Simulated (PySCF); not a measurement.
Isomers of C4H9NO2Si.

All values: wB97X-D/def2-SVPD (PySCF) at GFN2-xTB geometries, gas phase, one conformer each. Core orbitals are frozen in the response; Δα² is half the sum of the squared differences of the principal polarisabilities.

(1) Rank by HOMO–LUMO gap, lowest first.
A. `[CH2:1]=[C:2]([O:3][SiH3:4])[C:5](=[O:6])[NH:7][CH3:8]` with C1–C2–O3–Si4 0°, C1–C2–C5–O6 0°, C2–C5–N7–C8 180°
B. `[CH3:1][C@H:2]1[O:3][SiH2:4][CH2:5][NH:6][C:7]1=[O:8]` with C1–C2–O3–Si4 76°, C2–O3–Si4–C5 18°, O3–Si4–C5–N6 20°, Si4–C5–N6–C7 -33°
C. `[CH3:1][O:2][SiH2:3]/[N:4]=[C:5](/[CH3:6])[CH:7]=[O:8]` with C1–O2–Si3–N4 58°, O2–Si3–N4–C5 163°, N4–C5–C7–O8 5°
D. `[CH3:1]/[C:2]([CH:3]=[O:4])=[N:5]/[CH2:6][O:7][SiH3:8]` with C1–C2–C3–O4 75°, C2–N5–C6–O7 -2°, N5–C6–O7–Si8 178°

(2) Rank by polarisability anisotropy Δα, lowest first.
A. `[CH3:1][C@H:2]1[O:3][SiH2:4][CH2:5][NH:6][C:7]1=[O:8]` with C1–C2–O3–Si4 76°, C2–O3–Si4–C5 18°, O3–Si4–C5–N6 20°, Si4–C5–N6–C7 -33°
B. `[CH3:1]/[C:2]([CH:3]=[O:4])=[N:5]/[CH2:6][O:7][SiH3:8]` with C1–C2–C3–O4 75°, C2–N5–C6–O7 -2°, N5–C6–O7–Si8 178°
C. `[CH2:1]=[C:2]([O:3][SiH3:4])[C:5](=[O:6])[NH:7][CH3:8]` with C1–C2–O3–Si4 0°, C1–C2–C5–O6 0°, C2–C5–N7–C8 180°

(3) Rank by mean static polarisability, lowest first.
A. `[CH2:1]=[C:2]([O:3][SiH3:4])[C:5](=[O:6])[NH:7][CH3:8]` with C1–C2–O3–Si4 0°, C1–C2–C5–O6 0°, C2–C5–N7–C8 180°
B. `[CH3:1][O:2][SiH2:3]/[N:4]=[C:5](/[CH3:6])[CH:7]=[O:8]` with C1–O2–Si3–N4 58°, O2–Si3–N4–C5 163°, N4–C5–C7–O8 5°
C. `[CH3:1][C@H:2]1[O:3][SiH2:4][CH2:5][NH:6][C:7]1=[O:8]` with C1–C2–O3–Si4 76°, C2–O3–Si4–C5 18°, O3–Si4–C5–N6 20°, Si4–C5–N6–C7 -33°

Results:

(1) C (8.24 eV), D (9.91 eV), A (10.09 eV), B (10.92 eV).

(2) A (3.20 Å³), B (4.11 Å³), C (5.51 Å³).

(3) C (12.21 Å³), B (12.92 Å³), A (13.28 Å³).

All values together:

| SMILES | μ (D) | HOMO (eV) | LUMO (eV) | α (Å³) | Δα (Å³) |
| --- | --- | --- | --- | --- | --- |
| C/C(C=O)=N/CO[SiH3] | 2.26 | -8.91 | 1.00 | 13.00 | 4.11 |
| CO[SiH2]/N=C(/C)C=O | 3.79 | -9.17 | -0.93 | 12.92 | 5.70 |
| C=C(O[SiH3])C(=O)NC | 3.82 | -9.14 | 0.95 | 13.28 | 5.51 |
| C[C@H]1O[SiH2]CNC1=O | 3.99 | -9.12 | 1.80 | 12.21 | 3.20 |

Conformers: `[CH3:1]/[C:2]([CH:3]=[O:4])=[N:5]/[CH2:6][O:7][SiH3:8]` with C1–C2–C3–O4 75°, C2–N5–C6–O7 -2°, N5–C6–O7–Si8 178°; `[CH3:1][O:2][SiH2:3]/[N:4]=[C:5](/[CH3:6])[CH:7]=[O:8]` with C1–O2–Si3–N4 58°, O2–Si3–N4–C5 163°, N4–C5–C7–O8 5°; `[CH2:1]=[C:2]([O:3][SiH3:4])[C:5](=[O:6])[NH:7][CH3:8]` with C1–C2–O3–Si4 0°, C1–C2–C5–O6 0°, C2–C5–N7–C8 180°; `[CH3:1][C@H:2]1[O:3][SiH2:4][CH2:5][NH:6][C:7]1=[O:8]` with C1–C2–O3–Si4 76°, C2–O3–Si4–C5 18°, O3–Si4–C5–N6 20°, Si4–C5–N6–C7 -33°.

Cost: 4 timed runs behind this (TDDFT wB97X-D/def2-SVPD; inputs of 17 atoms) needed 74 s to 2 min of wall time each, on one thread of Arm Neoverse N1 or Arm Neoverse V1. The hosts were shared with other jobs.
